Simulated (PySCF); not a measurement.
Ge₂H₆.
SMILES: `[GeH3][GeH3]`

The closed-shell ground state was solved at several levels (PySCF, density fitting, gas phase). Geometry: PBE0-D3(BJ)/def2-SVP; no solvent, vibrations or thermal averaging. Relativistic effects, spin–orbit coupling among them, are left out although an element past zinc is present. The dipole stays under 0.02 D at every level.

```
                       level  basis functions  total energy (Eh)  HOMO (eV)  LUMO (eV)  gap (eV)
              B3LYP/pcSseg-2              210         -4157.7992      -7.99      -0.19      7.80
                KT3/pcSseg-2              210         -4173.7344      -7.20      -0.70      6.50
            LC-wPBE/pcSseg-2              210         -4157.1591     -10.74       2.09     12.83
                PBE0/cc-pVDZ               84         -4157.0065      -8.15       0.51      8.66
                 PBE0/STO-3G               42         -4109.3073      -5.22       6.09     11.31
B3LYP/pcJ-1 (pcSseg-1 on Ge)              142         -4157.2819      -8.09       0.16      8.25
               OPBE/pcSseg-2              210         -4158.8756      -7.12      -0.49      6.63
```

Q: Estimate the row for KT2/pcSseg-2, a basis of 210 functions; the other rows only guide the guess.

A: Total energy -4174.8050 Eh, HOMO -7.21 eV, LUMO -0.70 eV, gap 6.51 eV.

Time and hardware: 8 timed runs behind this (inputs of 8 atoms) took 2.4 to 45 s of wall time each (median 30 s), on one thread (processor not recorded). For example: PBE0/STO-3G NMR shielding, 2.4 s; PBE0/cc-pVDZ NMR shielding, 5.9 s; B3LYP/pcSseg-2 NMR shielding, 24 s; OPBE/pcSseg-2 NMR shielding, 41 s; KT2/pcSseg-2 NMR shielding, 42 s; KT3/pcSseg-2 NMR shielding, 45 s. Each time covers all that its run computed.
